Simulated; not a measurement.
Reaction (substitution at a C–C bond): `CC(C)BS` + `NC(N)O` → `COC(N)N` + `CCBS`

Calculated with an electronic-structure code (gas phase, PBE0-D4/def2-TZVP geometries, no zero-point term in ΔE). CCSD(T)/CBS is the MP2 limit (def2-TZVPP, def2-QZVPP) plus CCSD(T) − MP2 in def2-TZVPP, frozen cores. This one scheme is used for every species. Functionals use def2-TZVPP. Each species was taken in one conformer, which may not be the lowest.

`CC(C)BS`:

Z-matrix (Å, degrees):
```
C
C 1 1.530
H 1 1.093 2 112.0
H 1 1.094 2 110.9 3 120.3
H 1 1.094 2 110.7 3 -120.2
C 2 1.532 1 110.4 3 178.3
B 2 1.567 1 110.2 3 -61.1
H 2 1.097 1 108.3 3 60.0
H 6 1.094 2 111.0 1 61.7
H 6 1.094 2 110.5 1 -57.7
H 6 1.093 2 112.0 1 -177.9
S 7 1.776 2 125.7 1 123.5
H 7 1.198 2 120.6 1 -57.3
H 12 1.346 7 98.8 2 -0.8
```

`NC(N)O`:

```xyz
10

N     1.155   -0.190   -0.541
C    -0.206   -0.093   -0.114
N    -0.409    1.239    0.369
O    -0.573   -0.926    0.976
H     1.361   -1.098   -0.936
H     1.766   -0.022    0.250
H    -0.833   -0.369   -0.980
H    -1.358    1.364    0.692
H    -0.197    1.910   -0.355
H    -0.707   -1.815    0.638
```

`COC(N)N`:

Z-matrix (Å, degrees):
```
C
O 1 1.408
H 1 1.090 2 107.0
H 1 1.099 2 111.0 3 -118.6
H 1 1.093 2 111.7 3 120.2
C 2 1.409 1 113.8 3 177.9
N 6 1.439 2 109.2 1 66.9
N 6 1.434 2 109.6 1 -168.4
H 6 1.101 2 109.1 1 -50.6
H 7 1.015 6 109.6 2 62.7
H 7 1.012 6 109.7 2 -179.0
H 8 1.014 6 110.0 2 58.0
H 8 1.015 6 109.5 2 -59.4
```

`CCBS`:

Cartesian coordinates in Å:
```
C -0.383 -0.573 1.324
C -0.307 -0.378 -0.190
B 0.906 0.483 -0.662
S 0.861 1.712 -1.946
H -0.552 0.377 1.838
H 0.547 -0.992 1.715
H -1.197 -1.246 1.603
H -0.163 -1.361 -0.665
H -1.260 -0.002 -0.578
H 1.994 0.341 -0.180
H -0.446 1.639 -2.258
```

```json
{"species": "`CC(C)BS`", "PBE energy (Eh)": "-542.47893"}
{"species": "`NC(N)O`", "PBE energy (Eh)": "-226.27631"}
{"species": "`COC(N)N`", "PBE energy (Eh)": "-265.53278"}
{"species": "`CCBS`", "PBE energy (Eh)": "-503.20979"}
```

(1) Work out ΔE.

Largest T1 diagnostic among the species: 0.012.

Answers

(1) ΔE = (-265.53278) + (-503.20979) − (-542.47893) − (-226.27631) = 0.01267 Eh = +8.0 kcal/mol. CCSD(T)/CBS gives +9.6 kcal/mol.

In def2-TZVPP, CCSD(T) changes the Hartree–Fock value by +3.0 kcal/mol (the triples alone add +0.2 kcal/mol) and MP2 changes it by +4.5 kcal/mol.

Wall-clock times of runs on species here (10 to 14 atoms): PBE0-D4/def2-TZVPP single point (4 runs), 1.9 to 4.3 s each on 2 to 4 threads; MP2/def2-QZVPP single point (3 runs), 15 to 34 s each on 2 to 4 threads; CCSD(T)/def2-QZVPP single point, 19 s on one NVIDIA H100 GPU, with 2 threads; PBE0-D4/def2-TZVP relaxation (4 runs), 17 to 34 s each on 2 to 4 threads; CCSD(T)/def2-TZVPP single point (4 runs), 2.9 s to 4.4 min each on 2 to 4 threads, plus one NVIDIA H100 GPU for one of the runs; PBE0-D4/def2-TZVP vibrational analysis (3 runs), 78 s to 4.3 min each on 2 to 4 threads. They ran on various AMD EPYC, Arm Neoverse and Intel Xeon processors (where recorded). Some hosts and some GPUs were shared with other jobs. The program was a development build.
